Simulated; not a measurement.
Species: Ba20+. Configuration: [Kr]. Method: scalar-relativistic Kohn-Sham, exchange-only LDA, spin-polarised, spherical densities, finite nucleus; Fermi nuclear charge, rms radius 4.8378 fm; computed with a radial shooting solver on a logarithmic mesh with Libxc functionals.

Normalised radial functions P(r) = r R(r), r in bohr:

```
   r/bohr * 3p, o 4p (the largest magnitude, 2.06, reaches the edge; | marks zero, & curves that meet)
 0.001013                             &
 0.001475                             &
 0.002131                             &
 0.003079                             &
 0.004485                             o*
 0.006479                             |&
 0.009362                             |o*
  0.01353                             | o *
   0.0197                             |  o  *
  0.02846                             |    o    *
  0.04113                             |      o      *
   0.0599                             |       o      *
  0.08654                             |    o     *
    0.125                          o* |
   0.1807          *        o         |
   0.2631  *                 o        |
   0.3802          *                  |    o
   0.5493                      *      |                 o
      0.8                            *|              o
    1.156                             *    o
     1.67                             &
```

3p: eigenvalue -1562.8 eV, 1 radial node at r = 0.118 bohr, <r> = 0.287 bohr, 90 % of the charge inside 0.430 bohr. 4p: eigenvalue -634.05 eV, 2 radial nodes at r = 0.112, 0.340 bohr, <r> = 0.645 bohr, 90 % of the charge inside 0.923 bohr.

Cost: the calculation behind this needed 0.18 s (wall time) on one thread (processor not recorded).
